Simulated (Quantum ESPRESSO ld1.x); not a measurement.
Pa85+, configuration [He] 2s2 2p2 (the NIST ground configuration). Method: scalar-relativistic Kohn-Sham, LDA (Slater exchange, VWN5 correlation), spin-polarised, spherical densities, point nucleus; open shells are filled with parallel spins first; computed with ld1.x of Quantum ESPRESSO 7.5.

Radial electron density D(r) = 4 pi r^2 rho(r):

```
   r/bohr * D(r) (the largest magnitude, 123, reaches the edge; | marks zero)
 0.001773 |                  *
 0.001968 |                    *
 0.002183 |                      *
 0.002442 |                         *
  0.00271 |                            *
 0.003007 |                               *
 0.003336 |                                   *
 0.003732 |                                      *
 0.004141 |                                         *
 0.004595 |                                            *
 0.005098 |                                               *
 0.005702 |                                                  *
 0.006327 |                                                    *
 0.007021 |                                                     *
  0.00779 |                                                      *
 0.008714 |                                                      *
 0.009669 |                                                     *
  0.01073 |                                                   *
   0.0119 |                                                *
  0.01332 |                                            *
  0.01477 |                                        *
  0.01639 |                                    *
  0.01819 |                                 *
  0.02035 |                              *
  0.02258 |                            *
  0.02505 |                           *
   0.0278 |                           *
  0.03109 |                            *
   0.0345 |                              *
  0.03828 |                                *
  0.04247 |                                 *
  0.04751 |                                *
  0.05271 |                              *
  0.05849 |                           *
   0.0649 |                      *
  0.07259 |                 *
  0.08055 |            *
  0.08938 |       *
  0.09918 |    *
   0.1109 |  *
   0.1231 |*
   0.1366 |*
   0.1515 *
   0.1695 *
   0.1881 *
   0.2087 *
   0.2316 *
    0.259 *
```

D(r) has 2 maxima, at r = 0.00804, 0.0435 bohr, and minima at 0.0255 bohr, inside which lie 2.16 electrons.

Timing: the calculation behind this took 0.62 s of wall time on one thread (processor not recorded).
